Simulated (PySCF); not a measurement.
Gas-phase equilibrium of 1 mol NF₃, 5 mol H₂O at 2500 K and 0.00133 bar, among 26 species (NH, O₂, F₂, N₂, O, NO, F, HO₂, HOF, H₂O, H, FO, H₂O₂, O₃, HF, H₂, N₂H₂, NH₂OH, N, N₂O, NH₃, F₂O, NO₂, NF₃, NH₂, OH). Only gases are allowed; each row takes one source of thermochemistry for all species, and Cantera finds the minimum.

Energies from PySCF, thermal terms from the rigid-rotor harmonic-oscillator model, ideal gas at 1 bar. 'Table' is the NASA 1993 thermochemical table (part measured, part estimated). † marks an energy on the PBE0/def2-TZVP geometry and frequencies; other levels use their own. CCSD(T) freezes the core. 6-31G* has spherical d functions here. Open shells (unrestricted) among the columns below: O₂ (multiplicity 3), O (multiplicity 3, electronic degeneracy 9), NO (multiplicity 2, electronic degeneracy 4), F (multiplicity 2, electronic degeneracy 6), H (multiplicity 2), OH (multiplicity 2, electronic degeneracy 4); the rest are closed-shell singlets. Spin-orbit splitting is ignored; it lowers the true energy and changes the entropy of O, NO, F, OH. B3LYP is the form with VWN-RPA correlation. CCSD(T) isn't extrapolated to the basis-set limit. The harmonic model lacks anharmonicity and excited electronic states, which grow with temperature; levels with a mode under 35 cm⁻¹ are left out. The table's entry may be an old estimate for OH (not checked at source).

Molecules larger than those listed are left out. Also missing: (HF)n, which can matter at low temperature or high pressure. Table species left out: FO2, HNO, HNO2, HNO3, H2F2, H3F3, H4F4, NF, NF2, NO3, N2H4.

Mole fractions:

```
thermochemistry       x H  x HF    x O   x O₂   x H₂  x H₂O   x OH   x N₂     x F    x NO
-------------------  ----  ----  -----  -----  -----  -----  -----  -----  ------  ------
table                0.19  0.29   0.11  0.081  0.076   0.13  0.069  0.046  0.0015  0.0035
B3LYP/6-31G*         0.27  0.24   0.11   0.13   0.14  0.011  0.033  0.040   0.014  0.0050
B3LYP/def2-TZVP†     0.23  0.27   0.11   0.11   0.11  0.053  0.070  0.043  0.0031  0.0043
CCSD(T)/def2-SVP†    0.34  0.21   0.26  0.031  0.064  0.014  0.032  0.036  0.0087  0.0023
CCSD(T)/def2-TZVPP†  0.23  0.26   0.19  0.047  0.080  0.077  0.069  0.042  0.0025  0.0026
PBE/def2-TZVP†       0.34  0.26  0.018   0.18  0.085  0.040  0.025  0.041  0.0012  0.0054
PBE0/def2-SVP†       0.37  0.24  0.082   0.13  0.062  0.025  0.035  0.038  0.0055  0.0053
```
The most sensitive of these is O: it spans a factor of 10^1.2 over these rows; at this temperature one factor of ten is RT ln 10 = 48 kJ/mol.
